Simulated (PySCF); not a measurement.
How methods differ on the ionisation energy of Db⁸⁸⁺

Db⁸⁸⁺ [Ne] 3s2 3p5 [3p1/2^2 3p3/2^3, M_J = 3/2] → Db⁸⁹⁺ [Ne] 3s2 3p4 [3p1/2^2 3p3/2^2, M_J = 2], as a difference of total energies. All numbers are calculated (PySCF 2.14, the two-component X2C-1e Hamiltonian, in an uncontracted even-tempered set (17 s from 40 bohr⁻², ratio 2.4; 15 p from 52 bohr⁻², ratio 2.4; 4 d from 180 bohr⁻², ratio 2.6; 4 f from 270 bohr⁻², ratio 2.6)). Correlated levels: 1s2 frozen; the 50 highest virtual spinors dropped. "Screened" scales the spin-orbit matrix elements by Boettger's factors to mimic the two-electron term; Breit and QED terms are absent.

```csv
method,ionisation energy (eV)
GHF (spin-free),14008.9
GMP2 (spin-free),14010.3
GHF (screened spin-orbit),13501.1
GMP2 (screened spin-orbit),13502.4
```

Breit and QED terms and the two-electron picture change are absent.

The spin-free rows relax to the high-spin LS determinant and lack the spin-orbit shift.

The labels give the starting determinants; with spin-orbit coupling the two ends relaxed to ⟨J²⟩ = 3.75, ⟨L²⟩ = 2.25, ⟨S²⟩ = 1.00 and ⟨J²⟩ = 6.00, ⟨L²⟩ = 3.51, ⟨S²⟩ = 1.54.

For comparison: 13500 ± 300 eV (theoretical estimate listed by NIST; NIST Atomic Spectra Database, ionization energies).
